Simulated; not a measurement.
The numbers below are computed, except where a source is named.
Q: Spin polarisation of the 5f2 shell in Pa. Start: [Rn] 5f(up 1, down 1) 6d(up 0.5, down 0.5) 7s2; electrons of 5f are moved from spin down to spin up, other shells keep equal spins. Code: a radial shooting solver on a logarithmic mesh with Libxc functionals. Model: scalar-relativistic Kohn-Sham, PBEsol, spin-polarised, spherical densities, finite nucleus; Fermi nuclear charge, rms radius of each element as measured or else 0.836 A^(1/3) + 0.57 fm. Estimate the energy gained and the exchange splitting at a moment of 2 Bohr magnetons.

A: At moment 2 the spin-polarisation energy is -0.492 eV and the 5f exchange splitting 0.981 eV, that is 0.490 eV per Bohr magneton; E = -I m^2/4 would give I = 0.492 eV.

Of two timed runs behind this, the shorter needed 0.45 s of wall time and the longer 0.46 s, on one thread (processor not recorded).
